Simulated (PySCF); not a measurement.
H2Ga, doublet, geometry from GFN2-xTB of the parent state (such geometries of metal compounds can be far from the true shape) (a state made from the parent by changing its charge; the spin is typed, not shown lowest); B3LYP/def2-TZVP in PySCF.

PySCF was given this input:
```python
from pyscf import gto, scf, dft

mol = gto.Mole()
mol.atom = '''
    Ga    0.000000    0.000000    0.000000
    H    -0.000000   -0.000000   -1.563554
    H     0.000000    0.000000    1.563554
'''
mol.basis = 'def2-tzvp'
mol.charge = 0
mol.spin = 1
mol.verbose = 4
mol.build()

mf = dft.ROKS(mol)
mf.xc = 'b3lyp'
mf.kernel()
```

Q: What does PySCF print? Leave out banner, timings and long lists.

A: 
```
PySCF version 2.14.0

[INPUT] verbose = 4
[INPUT] num. atoms = 3
[INPUT] num. electrons = 33
[INPUT] charge = 0
[INPUT] spin (= nelec alpha-beta = 2S) = 1
[INPUT] symmetry False subgroup None
[INPUT] Mole.unit = angstrom
[INPUT] Symbol           X                Y                Z      unit          X                Y                Z       unit  Magmom
[INPUT]  1 Ga     0.000000000000   0.000000000000   0.000000000000 AA    0.000000000000   0.000000000000   0.000000000000 Bohr   0.0
[INPUT]  2 H      0.000000000000   0.000000000000  -1.563554000000 AA    0.000000000000   0.000000000000  -2.954688840968 Bohr   0.0
[INPUT]  3 H      0.000000000000   0.000000000000   1.563554000000 AA    0.000000000000   0.000000000000   2.954688840968 Bohr   0.0

nuclear repulsion = 21.1528195908168
number of shells = 24
number of NR pGTOs = 116
number of NR cGTOs = 60
basis = def2-tzvp
ecp = {}

******** <class 'pyscf.dft.roks.ROKS'> ********
method = ROKS
initial guess = minao
damping factor = 0
level_shift factor = 0
DIIS = <class 'pyscf.scf.diis.CDIIS'>
diis_start_cycle = 1
diis_space = 8
diis_damp = 0
SCF conv_tol = 1e-09
SCF conv_tol_grad = None
SCF max_cycles = 50
direct_scf = True
direct_scf_tol = 1e-13
num. doubly occ = 16  num. singly occ = 1
XC library pyscf.dft.libxc version 7.1.2
    S. Lehtola, C. Steigemann, M. J. T. Oliveira, and M. A. L. Marques,  SoftwareX 7, 1–5 (2018)
XC functionals = b3lyp
    P. J. Stephens, F. J. Devlin, C. F. Chabalowski, and M. J. Frisch,  J. Phys. Chem. 98, 11623 (1994)
radial grids:
    Treutler-Ahlrichs [JCP 102, 346 (1995); DOI:10.1063/1.469408] (M4) radial grids

becke partition: Becke, JCP 88, 2547 (1988); DOI:10.1063/1.454033
pruning grids: <function nwchem_prune>
grids dens level: 3
symmetrized grids: False
atomic radii adjust function: <function treutler_atomic_radii_adjust>
small_rho_cutoff = 0
Set gradient conv threshold to 3.16228e-05
tot grids = 40520
init E= -1925.44400085017

WARN: HOMO -0.0803808395600217 >= LUMO -0.0803808395600309

cycle= 1 E= -1925.96746279179  delta_E= -0.523  |g|= 0.761  |ddm|= 1.09
  HOMO = -0.12166957628517  LUMO = -0.105105686165257  gap/eV = 0.45073
cycle= 2 E= -1925.92853177468  delta_E= 0.0389  |g|= 1.04  |ddm|= 0.514
  HOMO = -0.0984062319150691  LUMO = -0.0827731359650468  gap/eV = 0.42540
cycle= 3 E= -1926.01191904393  delta_E= -0.0834  |g|= 0.00459  |ddm|= 0.304
  HOMO = -0.0970324990017986  LUMO = -0.0813470155771769  gap/eV = 0.42682
cycle= 4 E= -1926.01192730473  delta_E= -8.26e-06  |g|= 0.00319  |ddm|= 0.00934
  HOMO = -0.0974780509267976  LUMO = -0.0817653254146373  gap/eV = 0.42757
cycle= 5 E= -1926.01192986508  delta_E= -2.56e-06  |g|= 0.000216  |ddm|= 0.00299
  HOMO = -0.097408797921724  LUMO = -0.0817200997638459  gap/eV = 0.42691
cycle= 6 E= -1926.01192987978  delta_E= -1.47e-08  |g|= 1.38e-05  |ddm|= 0.0003
  HOMO = -0.097409796846784  LUMO = -0.0817217438199984  gap/eV = 0.42689
cycle= 7 E= -1926.01192988077  delta_E= -9.95e-10  |g|= 7.85e-06  |ddm|= 0.000167
  HOMO = -0.0974090769623315  LUMO = -0.0817210800784629  gap/eV = 0.42689
Extra cycle  E= -1926.01192988172  delta_E= -9.46e-10  |g|= 8.16e-06  |ddm|= 0.000164
converged SCF energy = -1926.01192988172
```
